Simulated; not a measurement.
Job for Al(Cl)2(OH)(MeCN) (C₂H₄AlCl₂NO), SMILES CC#N.[OH][Al]([Cl])[Cl] (of its parts, which are bonded in the computed structure), neutral, multiplicity 1, PBE0-D3(BJ)/def2-SVP.

Input:
```yaml
crystal:
  periodic: [false, false, false]
  atoms:
    - {symbol: Al, position_ang: [0.53168633, 0.21486997, -0.57357513]}
    - {symbol: Cl, position_ang: [1.06999080, 1.91892495, 0.60006399]}
    - {symbol: Cl, position_ang: [1.66868011, -1.54358069, -0.14221108]}
    - {symbol: O, position_ang: [-0.02912140, 0.46399648, -2.18808100]}
    - {symbol: H, position_ang: [0.59493608, 0.72123134, -2.88391110]}
    - {symbol: C, position_ang: [-3.44820042, -0.90737282, 1.45194300]}
    - {symbol: C, position_ang: [-2.21468821, -0.55114912, 0.78479081]}
    - {symbol: N, position_ang: [-1.22115606, -0.26521557, 0.25214552]}
    - {symbol: H, position_ang: [-3.36844507, -1.93171029, 1.86759577]}
    - {symbol: H, position_ang: [-4.28924254, -0.87275421, 0.73115874]}
    - {symbol: H, position_ang: [-3.64818063, -0.19526006, 2.27736066]}
basis:
  gaussian:
    orbitals: def2-SVP
hamiltonian:
  xc: pbe0
  dispersion: d3bj
relax: {f_tol: 0.002, max_steps: 200}
```

Log of the run:

```
WARN dft: RAYON_NUM_THREADS=1 ignored (pool sized by the plan → 1); use --threads N
Functional definition: PBE0
integrals: 0.09 GiB planned
1354 factors; integrals over basis functions are off by at most 2.9e-4 eV
mean field: 0.74 GiB planned
mean field evaluation 1: about -37284.2460 eV, gradient 6.5e1 eV
mean field evaluation 2: about -37269.0040 eV, gradient 1.1e2 eV
mean field evaluation 4: about -37292.1564 eV, gradient 7.8e0 eV
mean field evaluation 8: about -37292.3212 eV, gradient 4.1e-1 eV
mean field evaluation 16: about -37292.3216 eV, gradient 1.2e-5 eV
mean field -37292.32159568 eV, -1370.4675409977 hartree, gradient 1.2e-5 eV, S^2 0.000000; 0 other end points of the search recorded, 0 dependent functions left out
the calculation of the forces begins
reference -37292.32162887 eV, -1370.4675422176 hartree; 39, 39 occupied and 91, 91 virtual orbitals, 1354 factors
relax step   1: F+E_penalty+E_count = -37292.57069095 eV  Δ(F+E_penalty+E_count) = +0.000e0 eV  max|allowed force component| = 1.404e0 eV/Å  Δτ_max = 0.0000 Å  (29 SCF iters, accepted)
these checks for a lower state are left out or cut short: starts, cluster_reference, orbital_swaps, neighbouring_geometries, increment
integrals: 0.09 GiB planned
1354 factors; integrals over basis functions are off by at most 2.9e-4 eV
mean field: 0.74 GiB planned
mean field -37292.34458971 eV, -1370.4683860130 hartree, gradient 1.5e-5 eV, S^2 0.000000; 0 other end points of the search recorded, 0 dependent functions left out
the calculation of the forces begins
reference -37292.34462279 eV, -1370.4683872286 hartree; 39, 39 occupied and 91, 91 virtual orbitals, 1354 factors
relax step   2: F+E_penalty+E_count = -37292.59514375 eV  Δ(F+E_penalty+E_count) = -2.445e-2 eV  max|allowed force component| = 2.409e-1 eV/Å  Δτ_max = 0.0176 Å  (32 SCF iters, accepted)
these checks for a lower state are left out or cut short: starts, cluster_reference, orbital_swaps, neighbouring_geometries, increment
integrals: 0.09 GiB planned
1354 factors; integrals over basis functions are off by at most 2.8e-4 eV
mean field: 0.74 GiB planned
mean field -37292.34605583 eV, -1370.4684398916 hartree, gradient 1.5e-5 eV, S^2 0.000000; 0 other end points of the search recorded, 0 dependent functions left out
the calculation of the forces begins
reference -37292.34608886 eV, -1370.4684411055 hartree; 39, 39 occupied and 91, 91 virtual orbitals, 1354 factors
relax step   3: F+E_penalty+E_count = -37292.59695943 eV  Δ(F+E_penalty+E_count) = -1.816e-3 eV  max|allowed force component| = 8.422e-2 eV/Å  Δτ_max = 0.0134 Å  (26 SCF iters, accepted)
these checks for a lower state are left out or cut short: starts, cluster_reference, orbital_swaps, neighbouring_geometries, increment
integrals: 0.09 GiB planned
1354 factors; integrals over basis functions are off by at most 2.8e-4 eV
mean field: 0.74 GiB planned
mean field evaluation 32: about -37292.3462 eV, gradient 3.1e-1 eV
mean field -37292.34645200 eV, -1370.4684544506 hartree, gradient 1.5e-5 eV, S^2 0.000000; 0 other end points of the search recorded, 0 dependent functions left out
the calculation of the forces begins
reference -37292.34648502 eV, -1370.4684556642 hartree; 39, 39 occupied and 91, 91 virtual orbitals, 1354 factors
relax step   4: F+E_penalty+E_count = -37292.59740338 eV  Δ(F+E_penalty+E_count) = -4.440e-4 eV  max|allowed force component| = 4.329e-2 eV/Å  Δτ_max = 0.0039 Å  (26 SCF iters, accepted)
these checks for a lower state are left out or cut short: starts, cluster_reference, orbital_swaps, neighbouring_geometries, increment
integrals: 0.09 GiB planned
1354 factors; integrals over basis functions are off by at most 2.8e-4 eV
mean field: 0.74 GiB planned
mean field -37292.34731037 eV, -1370.4684859952 hartree, gradient 1.5e-5 eV, S^2 0.000000; 0 other end points of the search recorded, 0 dependent functions left out
the calculation of the forces begins
reference -37292.34734339 eV, -1370.4684872088 hartree; 39, 39 occupied and 91, 91 virtual orbitals, 1354 factors
relax step   5: F+E_penalty+E_count = -37292.59814056 eV  Δ(F+E_penalty+E_count) = -7.372e-4 eV  max|allowed force component| = 1.348e-2 eV/Å  Δτ_max = 0.0282 Å  (32 SCF iters, accepted)
these checks for a lower state are left out or cut short: starts, cluster_reference, orbital_swaps, neighbouring_geometries, increment
integrals: 0.09 GiB planned
1354 factors; integrals over basis functions are off by at most 2.8e-4 eV
mean field: 0.74 GiB planned
mean field -37292.34736382 eV, -1370.4684879595 hartree, gradient 2.0e-5 eV, S^2 0.000000; 0 other end points of the search recorded, 0 dependent functions left out
the calculation of the forces begins
reference -37292.34739684 eV, -1370.4684891731 hartree; 39, 39 occupied and 91, 91 virtual orbitals, 1354 factors
relax step   6: F+E_penalty+E_count = -37292.59816926 eV  Δ(F+E_penalty+E_count) = -2.870e-5 eV  max|allowed force component| = 2.811e-3 eV/Å  Δτ_max = 0.0049 Å  (24 SCF iters, accepted)
these checks for a lower state are left out or cut short: starts, cluster_reference, orbital_swaps, neighbouring_geometries, increment
integrals: 0.09 GiB planned
1354 factors; integrals over basis functions are off by at most 2.8e-4 eV
mean field: 0.74 GiB planned
mean field -37292.34740820 eV, -1370.4684895903 hartree, gradient 1.2e-5 eV, S^2 0.000000; 0 other end points of the search recorded, 0 dependent functions left out
the calculation of the forces begins
reference -37292.34744122 eV, -1370.4684908040 hartree; 39, 39 occupied and 91, 91 virtual orbitals, 1354 factors
relax step   7: F+E_penalty+E_count = -37292.59817532 eV  Δ(F+E_penalty+E_count) = -6.068e-6 eV  max|allowed force component| = 3.364e-3 eV/Å  Δτ_max = 0.0039 Å  (23 SCF iters, accepted)
these checks for a lower state are left out or cut short: starts, cluster_reference, orbital_swaps, neighbouring_geometries, increment
integrals: 0.09 GiB planned
1354 factors; integrals over basis functions are off by at most 2.8e-4 eV
mean field: 0.74 GiB planned
mean field -37292.34742931 eV, -1370.4684903663 hartree, gradient 5.7e-5 eV, S^2 0.000000; 0 other end points of the search recorded, 0 dependent functions left out
the calculation of the forces begins
reference -37292.34746234 eV, -1370.4684915799 hartree; 39, 39 occupied and 91, 91 virtual orbitals, 1354 factors
relax step   8: F+E_penalty+E_count = -37292.59817712 eV  Δ(F+E_penalty+E_count) = -1.800e-6 eV  max|allowed force component| = 2.610e-3 eV/Å  Δτ_max = 0.0020 Å  (21 SCF iters, accepted)
these checks for a lower state are left out or cut short: starts, cluster_reference, orbital_swaps, neighbouring_geometries, increment
integrals: 0.09 GiB planned
1354 factors; integrals over basis functions are off by at most 2.8e-4 eV
mean field: 0.74 GiB planned
mean field -37292.34742733 eV, -1370.4684902934 hartree, gradient 3.2e-5 eV, S^2 0.000000; 0 other end points of the search recorded, 0 dependent functions left out
the calculation of the forces begins
reference -37292.34746035 eV, -1370.4684915070 hartree; 39, 39 occupied and 91, 91 virtual orbitals, 1354 factors
relax step   9: F+E_penalty+E_count = -37292.59817888 eV  Δ(F+E_penalty+E_count) = -1.760e-6 eV  max|allowed force component| = 2.022e-3 eV/Å  Δτ_max = 0.0009 Å  (20 SCF iters, accepted)
these checks for a lower state are left out or cut short: starts, cluster_reference, orbital_swaps, neighbouring_geometries, increment
integrals: 0.09 GiB planned
1354 factors; integrals over basis functions are off by at most 2.8e-4 eV
mean field: 0.74 GiB planned
mean field evaluation 64: about -37292.3066 eV, gradient 2.0e-1 eV
mean field -37292.34742715 eV, -1370.4684902866 hartree, gradient 2.7e-5 eV, S^2 0.000000; 0 other end points of the search recorded, 0 dependent functions left out
the calculation of the forces begins
reference -37292.34746017 eV, -1370.4684915002 hartree; 39, 39 occupied and 91, 91 virtual orbitals, 1354 factors
relax step  10: F+E_penalty+E_count = -37292.59817904 eV  Δ(F+E_penalty+E_count) = -1.580e-7 eV  max|allowed force component| = 9.461e-4 eV/Å  Δτ_max = 0.0008 Å  (20 SCF iters, accepted)
integrals: 0.09 GiB planned
1354 factors; integrals over basis functions are off by at most 2.8e-4 eV
mean field: 0.74 GiB planned
mean field -37292.34742715 eV, -1370.4684902866 hartree, gradient 2.7e-5 eV, S^2 0.000000; 1 other end points of the search recorded, 0 dependent functions left out
the calculation of the forces begins
reference -37292.34746017 eV, -1370.4684915002 hartree; 39, 39 occupied and 91, 91 virtual orbitals, 1354 factors
Total energy: -37292.59821206 eV, -1370.4777064624 hartree
Atom 0 at     0.523010     0.210771    -0.561284 Å, force    -0.000028    -0.000946    -0.000395 eV/Å
Atom 1 at     1.072003     1.906225     0.595698 Å, force    -0.000206    -0.000007    -0.000249 eV/Å
Atom 2 at     1.665090    -1.531452    -0.143145 Å, force     0.000516    -0.000247     0.000366 eV/Å
Atom 3 at    -0.031422     0.458249    -2.159890 Å, force     0.000388     0.000912    -0.000013 eV/Å
Atom 4 at     0.547949     0.712720    -2.878852 Å, force    -0.000301    -0.000020    -0.000097 eV/Å
Atom 5 at    -3.441024    -0.903811     1.441182 Å, force    -0.000615    -0.000005    -0.000653 eV/Å
Atom 6 at    -2.202787    -0.550033     0.789155 Å, force     0.000149    -0.000147     0.000835 eV/Å
Atom 7 at    -1.215863    -0.268496     0.271617 Å, force    -0.000898     0.000237     0.000686 eV/Å
Atom 8 at    -3.363043    -1.920253     1.853089 Å, force     0.000663    -0.000101    -0.000334 eV/Å
Atom 9 at    -4.264057    -0.867400     0.713172 Å, force    -0.000280    -0.000139     0.000111 eV/Å
Atom 10 at    -3.643597    -0.194541     2.256538 Å, force     0.000612     0.000463    -0.000257 eV/Å
Dipole moment:    -1.641768    -0.383261     0.466067 e Å
```

Self-consistency was reached.

Cost: about 80 core-seconds (a rough figure).
